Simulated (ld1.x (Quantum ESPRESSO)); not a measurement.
Cm (Z = 96) ultrasoft: all-electron and pseudo phase curves

- Element: curium (Cm)
- Generator: ld1.x (Quantum ESPRESSO) 7.5
- Type: ultrasoft
- Functional: LDA (PZ)
- Relativity: scalar-relativistic
- Frozen core: [Rn]
- Valence charge: 10
- Reference configuration: 5f7 6d1 7s1 7p1
- Partial waves: 7s (bound): rcut 2.90, rcutus 3.75 bohr; 7s channel at 0.15 Ry: rcut 2.90, rcutus 3.75 bohr; 7p (bound): rcut 3.30, rcutus 3.65 bohr; 7p channel at 1.1 Ry: rcut 3.30, rcutus 3.65 bohr; 6d (bound): rcut 3.20, rcutus 3.95 bohr; 6d channel at 0.8 Ry: rcut 3.20, rcutus 3.95 bohr; 5f (bound): rcut 0.80, rcutus 1.00 bohr; 5f channel at 0.55 Ry: rcut 0.80, rcutus 1.00 bohr
- Local potential: all-electron potential smoothed inside 0.80 bohr (lloc = -1)
- Core correction: Bessel-smoothed model core inside 0.65 bohr
- Augmentation charge: built from norm-conserving waves at rcut, not smoothed further

The phase is arctan(r·u′/u) with u = r·R(r), unwrapped; energies in Ry, scanned from -3 to 5 Ry. A pole is an energy at which the radial function vanishes at the test radius. The pseudo phase is shifted by a multiple of π to meet the all-electron one at the reference energy, and phase errors are pseudo minus all-electron; the curves can meet again beyond the range given. Levels narrower than the energy grid can be missing from the lists of poles. n/a: not evaluated, since a narrow level or a reset projector energy made the automatic matching unsafe.

Question: For each channel, where are the poles, and over which energies does the pseudopotential scatter like the atom?

Answer:

```json
{"channel": "s", "radius (bohr)": "4.28", "reference energy (Ry)": "-0.42", "poles, all-electron": "0.05, 3.28", "poles, pseudo": "0.05, 2.05, 3.21", "unbroken range about the reference energy with phases within 0.05 rad": "below 1.2", "phase error 1 Ry above the reference energy (rad)": "+0.001"}
{"channel": "p", "radius (bohr)": "4.28", "reference energy (Ry)": "-0.14", "poles, all-electron": "-2.02, 0.91, 4.51", "poles, pseudo": "0.90, 3.07", "unbroken range about the reference energy with phases within 0.05 rad": "-2.0 to 2.1", "phase error 1 Ry above the reference energy (rad)": "-0.002"}
{"channel": "d", "radius (bohr)": "4.28", "reference energy (Ry)": "-0.25", "poles, all-electron": "-0.07, 2.34", "poles, pseudo": "-0.04, 4.10", "unbroken range about the reference energy with phases within 0.05 rad": "n/a", "phase error 1 Ry above the reference energy (rad)": "n/a"}
{"channel": "f", "radius (bohr)": "4.28", "reference energy (Ry)": "-0.62", "poles, all-electron": "-0.62, 1.60, 4.54", "poles, pseudo": "-0.62, 1.60, 4.54", "unbroken range about the reference energy with phases within 0.05 rad": "the whole range", "phase error 1 Ry above the reference energy (rad)": "+0.000"}
```

A Bessel basis up to 400 Ry misses an occupied level by 0.13 Ry, so cutoffs were not judged. Note: ghost states, extra bound levels that the all-electron valence spectrum of the same l lacks: p at -1675.5 eV, p at -262.4 eV (s not tested) (other channels not judged). Its overlap operator is not positive definite in a basis up to 400 Ry (lowest eigenvalue s -5.96), so the file is unfit for use: the generalised eigenproblem breaks down once the basis is large enough, and its test numbers describe a broken file.

Phases in the s channel:

```csv
E (Ry),all-electron,pseudo
-3.00,1.422,1.422
-2.76,1.414,1.414
-2.52,1.404,1.404
-2.28,1.393,1.392
-2.04,1.378,1.378
-1.80,1.359,1.359
-1.56,1.332,1.332
-1.32,1.293,1.292
-1.08,1.223,1.223
-0.84,1.064,1.063
-0.60,0.378,0.377
-0.36,-1.143,-1.144
-0.12,-1.480,-1.480
0.12,-1.599,-1.599
0.36,-1.675,-1.674
0.60,-1.745,-1.744
0.84,-1.836,-1.831
1.08,-1.998,-1.980
1.32,-2.440,-2.340
1.56,-3.646,-3.325
1.80,-4.273,-4.043
2.04,-4.471,-3.471
2.28,-4.563,-7.779
2.52,-4.618,-7.785
2.76,-4.655,-7.810
3.00,-4.684,-7.835
3.24,-4.708,-7.857
3.48,-4.730,-7.878
3.72,-4.751,-7.900
3.96,-4.773,-7.923
4.20,-4.798,-7.952
4.44,-4.830,-7.990
4.68,-4.874,-8.050
4.92,-4.945,-8.167
```

The calculation behind this took 1.3 s of wall time on one thread (processor not recorded).
